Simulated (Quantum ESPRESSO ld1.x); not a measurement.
Values are calculated unless marked as measured or tabulated.
Md III, configuration [Rn] 5f13.

Level of theory: scalar-relativistic Kohn-Sham, PBE, spin-unpolarised, spherical densities, point nucleus (ld1.x of Quantum ESPRESSO 7.5).

Energy parts (hartree):
total: -35653.288
kinetic: 44093.030
electron-nucleus: -92217.719
Hartree: 13032.590
exchange-correlation: -561.189

Orbitals (lengths in bohr, moments of r in powers of bohr):
| orbital | occ. | eigenvalue (hartree) | <r> | <r^2> | <r^4> |
|---|---|---|---|---|---|
| 1s | 2 | -5391.41 | 0.01176 | 0.0001975 | 1.158e-07 |
| 2s | 2 | -1046.44 | 0.04938 | 0.002916 | 0.00001511 |
| 2p | 6 | -834.552 | 0.04751 | 0.002774 | 0.00001547 |
| 3s | 2 | -272.123 | 0.1278 | 0.01875 | 0.0005323 |
| 3p | 6 | -214.620 | 0.1346 | 0.02106 | 0.0006938 |
| 3d | 10 | -172.367 | 0.1231 | 0.01770 | 0.0005441 |
| 4s | 2 | -73.2751 | 0.2743 | 0.08491 | 0.01028 |
| 4p | 6 | -54.6022 | 0.3003 | 0.1023 | 0.01517 |
| 4d | 10 | -38.4993 | 0.3102 | 0.1105 | 0.01860 |
| 4f | 14 | -22.3187 | 0.2995 | 0.1041 | 0.01866 |
| 5s | 2 | -17.2786 | 0.5552 | 0.3446 | 0.1655 |
| 5p | 6 | -11.2843 | 0.6321 | 0.4485 | 0.2857 |
| 5d | 10 | -5.74803 | 0.7295 | 0.6045 | 0.5494 |
| 5f | 13 | -0.74677 | 1.077 | 1.435 | 4.671 |
| 6s | 2 | -2.83158 | 1.226 | 1.682 | 4.097 |
| 6p | 6 | -1.47739 | 1.573 | 2.793 | 11.89 |

The highest occupied level is 5f at -20.321 eV. Summed over all electrons, <r^2> = 51.91 bohr^2, which gives a Langevin (diamagnetic) susceptibility term of -41.1 x 10^-6 cm^3/mol. For comparison, the ionisation energy in NIST's Atomic Spectra Database is 24.3 eV (semi-empirical). In exact Kohn-Sham theory the highest level is minus the ionisation energy, but local and semilocal functionals leave it too shallow, through self-interaction and a potential that decays too fast; potentials with the right tail come closer. The density falls to 0.001 e/bohr^3 at r = 3.46 bohr.

Beside tabulated values, note that spin-unpolarised runs miss the spin-polarisation part of the exchange energy of open shells, and scalar-relativistic runs lack spin-orbit coupling.

Cost: the run behind this took 1.4 s on one thread (processor not recorded).
